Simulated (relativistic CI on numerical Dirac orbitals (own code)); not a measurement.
Method of calculation: Dirac-Coulomb-Breit CI, separate exchange-only KLI orbitals for each configuration, model QED (radiative potential, 1s self-energy scaled to tabulated hydrogen-like ionisation energies), valence Slater integrals scaled by 0.85, P86 correlation energy added to each configuration (own radial code, finite nucleus).

CI space (outside the closed core [Rn]): 5f14 7s, 5f14 6d, 5f14 7p, 5f14 7d, 5f14 7f, 5f14 8s, 5f14 6f, 5f14 8p, 5f13 7s 6d, 5f13 7s2, 5f14 9s, 5f14 8d, 5f14 9p, 5f14 5g, 5f14 10s, 5f14 9d, 5f13 7s 5g, 5f13 7s 7p, 5f13 7s 7d, 5f13 7s 6f. Double excitations out of closed p, d and f shells are left out; levels of such configurations are missing from the list, as are those of other unlisted configurations, and high levels can miss mixing partners.

For a near-neutral ion this model can misplace configurations by up to about 10,000 cm⁻¹ (more where the count of f electrons changes) and terms by 10 to 25 % of their spread. Rates follow the energies as ν³ (E1, M1) or ν⁵ (E2), so they and the lifetimes can be off by large factors. The fine structure of a lone outer electron comes out too small, for d and f at times inverted, and misplaced configurations move strength between like terms.

Outline of the computed level scheme of Rf IV. Lowest level of each configuration: 5f14 7s 2S_1/2 at 0.0000 eV; 5f14 6d 2D_3/2 at 0.0160 eV; 5f14 7p 2P°_1/2 at 6.1272 eV; 5f14 8s 2S_1/2 at 15.1126 eV; 5f14 7d 2D_3/2 at 15.8889 eV; 5f13 7s 6d 4P°_5/2 at 16.2493 eV; 5f14 6f 2F°_5/2 at 17.3352 eV; 5f14 8p 2P°_1/2 at 17.4248 eV; 5f13 7s2 2F°_7/2 at 19.0818 eV.

Some strong electric-dipole decays among the lowest 44 levels: 5f14 6f 2F°_5/2 → 5f14 6d 2D_3/2 (6.1e+09 s⁻¹); 5f14 6f 2F°_7/2 → 5f14 6d 2D_5/2 (5.5e+09 s⁻¹); 5f14 7d 2D_3/2 → 5f14 7p 2P°_1/2 (2.2e+09 s⁻¹); 5f14 7d 2D_5/2 → 5f14 7p 2P°_3/2 (1.8e+09 s⁻¹); 5f14 7p 2P°_3/2 → 5f14 7s 2S_1/2 (1.7e+09 s⁻¹); 5f13 7s 6d 4D°_1/2 → 5f14 7s 2S_1/2 (1.1e+09 s⁻¹); 5f14 8s 2S_1/2 → 5f14 7p 2P°_3/2 (1.1e+09 s⁻¹); 5f14 7p 2P°_3/2 → 5f14 6d 2D_5/2 (9.7e+08 s⁻¹).

Rates of lines that live on the mixing of spin multiplicities can be off by large factors.

LS names give the leading component of a level, which can be under half, so a name can repeat, a term be missing and a line seem to break the LS rules.

The run behind this took 2.7 s of wall time on one thread of Arm Neoverse V2. The host was shared, so the time is rough.
